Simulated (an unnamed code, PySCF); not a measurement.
Species: Mg$_{2}$ (charge 0, singlet). 
Structure (B3LYP-D3(BJ)/def2-TZVP (unnamed code) minimum search):
```
Mg
Mg 1 3.6611
```
Charge 0, spin multiplicity 1.

Property: vertical ionisation energy (to the doublet state of charge +1; each state is the SCF solution reached for its spin; the UHF <S^2> is 0.98 for the doublet (pure: 0.75); for the doublet T1 is 0.080; for the singlet the Hartree-Fock reference is unstable and T1 is 0.015), in eV. Cores are frozen in the correlated levels unless marked. Open shells are spin-unrestricted. No spin-orbit coupling. No relativistic terms. CBS(X,Y): correlation extrapolated as X^-3; Hartree-Fock from the larger set.

```tsv
level	program	vertical ionisation energy (eV)
SVWN5/def2-TZVPD	unnamed code	6.53
PBE/def2-TZVPD	unnamed code	6.40
r2SCAN/def2-TZVPD	unnamed code	6.21
B3LYP/def2-TZVPD	unnamed code	6.50
PBE0/def2-TZVPD	unnamed code	6.38
BHLYP/def2-TZVPD	unnamed code	6.36
CAM-B3LYP/def2-TZVPD	unnamed code	6.52
wB97M-V/def2-TZVPD	unnamed code	6.62
wB97X-V/def2-TZVPD	unnamed code	6.44
CCSD/def2-SVPD	unnamed code	6.40
CCSD/def2-TZVPPD	unnamed code	6.46
CCSD/def2-QZVPPD	unnamed code	6.45
CCSD/CBS(def2-TZVPPD,def2-QZVPPD)	unnamed code	6.47
CCSD(T)/def2-SVPD	unnamed code	6.42
CCSD(T)/def2-TZVPPD	unnamed code	6.48
CCSD(T)/def2-QZVPPD	unnamed code	6.48
CCSD(T)/CBS(def2-TZVPPD,def2-QZVPPD)	unnamed code	6.50
```

For comparison, minus the highest occupied orbital energy (PySCF): 4.23 eV at TPSS/def2-TZVPD, 4.32 eV at BP86/def2-TZVPD, 4.84 eV at PW6B95/def2-TZVPD.
